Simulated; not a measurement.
CH₄GeO₂S (`[OH][Ge]1([SH])[CH2][O]1`). Total charge 0; spin multiplicity 1.

Cartesian coordinates in Å:
```
O 0.8975 -0.6074 1.8049
Ge 0.0071 0.0064 0.4165
S -1.9365 0.7722 1.0966
C 0.6677 -0.1188 -1.3440
O 1.0590 1.0655 -0.5911
H 0.3098 -0.9548 2.4815
H -2.5146 0.5631 -0.0979
H 0.0238 0.0776 -2.2013
H 1.4861 -0.8038 -1.5653
```

What are the harmonic wavenumbers in cm⁻¹ at PBE0-D4/def2-TZVP (finite differences of forces, unscaled)? (Best estimate.)

The calculation gave: 108, 147, 153, 180, 198, 243, 407, 582, 647, 736, 741, 770, 936, 994, 1108, 1135, 1468, 2715, 3075, 3158, 3884.

Is this a minimum?

Yes, all 21 modes are real.

Give the ideal-gas thermochemistry at 298.15 K and 1 bar (rigid rotor, harmonic oscillator; point group C1, symmetry number 1).

Zero-point energy 139.9 kJ/mol; H(298) − E = 162.1 kJ/mol; entropy 360.4 J/(mol·K), of which translation 171.6, rotation 114.3, vibration 74.5; G(298) − E = 54.6 kJ/mol.

And at 400, 500, 600, 800 and 1000 K?


```
T (K)  H − E (kJ/mol)  S (J/mol/K)  G − E (kJ/mol)
  400           174.2        395.2            16.1
  500           187.5        424.8           -24.9
  600           201.9        451.0           -68.7
  800           232.8        495.4          -163.5
 1000           265.9        532.3          -266.4
```

Rotational constants (cm⁻¹)?

0.1472, 0.07654, 0.0569.

Wall times of runs on this molecule (9 atoms): PBE0-D4/def2-TZVP relaxation, 48 s; PBE0-D4/def2-TZVP vibrational analysis, 2.7 min. They ran on 4 threads of Arm Neoverse V1. The hosts were shared with other jobs. The program was a development build.
